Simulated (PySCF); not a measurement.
Isomers of C4H8O2SSi, one GFN2-xTB conformer each. Single-point energies are computed at PBE0/pcSseg-1 (PySCF, gas phase, no added dispersion term), electronic only.

Question: Rank them by PBE0/pcSseg-1 energy, lowest first (kJ/mol).
A. `[CH2:1]=[CH:2][O:3][Si@H:4]([OH:5])[S:6][CH:7]=[CH2:8]` with C1–C2–O3–Si4 1°, C2–O3–Si4–O5 178°, O3–Si4–O5–H -31°, O3–Si4–S6–C7 160°, Si4–S6–C7–C8 167°
B. `[CH3:1][C:2](=[O:3])[C@@H:4]1[CH2:5][O:6][SiH2:7][S:8]1` with C1–C2–C4–C5 -156°, C2–C4–C5–O6 -77°, C4–C5–O6–Si7 -12°, C5–O6–Si7–S8 -12°, O6–Si7–S8–C4 25°
C. `[O:1]=[C:2]1[CH2:3][S@@:4](=[O:5])[C@H:6]1[CH2:7][SiH3:8]` with S4–C6–C7–Si8 145°, O1–C2–C3–S4 143°, C2–C3–S4–O5 -85°, C3–S4–C6–C7 -135°, O1–C2–C6–S4 -144°
D. `[CH2:1]=[C:2]([O:3][C:4]([CH3:5])=[O:6])[S:7][SiH3:8]` with C1–C2–O3–C4 -126°, C2–O3–C4–C5 -175°, C1–C2–S7–Si8 99°
E. `[O:1]=[C:2]([OH:3])[Si@@H:4]1[CH2:5][CH2:6][CH2:7][S:8]1` with O1–C2–O3–H -2°, O1–C2–Si4–C5 -137°, C2–Si4–C5–C6 -145°, Si4–C5–C6–C7 50°, C5–C6–C7–S8 -52°, C6–C7–S8–Si4 27°

Answer: E (0.0), A (19.4), B (25.3), D (162.9), C (359.5).

As drawn, the lowest has an O–H bond and a C(=O)–O unit, which the highest lacks; the highest has a four-membered ring and an S=O bond, which the lowest lacks. Neighbours about 10 kJ/mol apart or less (C=CO[Si@H](O)SC=C and CC(=O)[C@@H]1CO[SiH2]S1) can change places with a better method, another conformer or zero-point energy. GFN2-xTB itself gives, in the same order: 139.9, 40.5, 0.0, 151.1, 293.2. GFN2-xTB puts CC(=O)[C@@H]1CO[SiH2]S1 lowest instead; measured from each level's own lowest isomer, the values differ by up to 139.9 kJ/mol (O=C(O)[Si@@H]1CCCS1: 139.9 against 0.0).

Question: Which frontier levels, dipoles and rotational constants go with these structures?

Answer: 
```csv
SMILES,"HOMO (eV, PBE0/pcSseg-1)",LUMO (eV),dipole (D),"A, B, C (MHz)"
O=C(O)[Si@@H]1CCCS1,-6.89,-0.94,3.42,"2577, 957.1, 865.1"
C=CO[Si@H](O)SC=C,-6.61,-0.05,1.15,"2563, 879.5, 685.2"
CC(=O)[C@@H]1CO[SiH2]S1,-6.92,-0.89,2.19,"2337, 1277, 1128"
C=C(OC(C)=O)S[SiH3],-7.11,-0.81,2.52,"1961, 1212, 885.6"
O=C1C[S@@](=O)[C@H]1C[SiH3],-7.32,-1.43,3.86,"2731, 1023, 851.7"
```

Time and hardware: 5 timed runs behind this (PBE0/pcSseg-1 NMR shielding; inputs of 16 atoms) needed 28 to 60 s of wall time each (median 46 s), on one thread of Arm Neoverse N1 or Arm Neoverse V1 (where recorded). Some hosts were shared, so the times are rough.
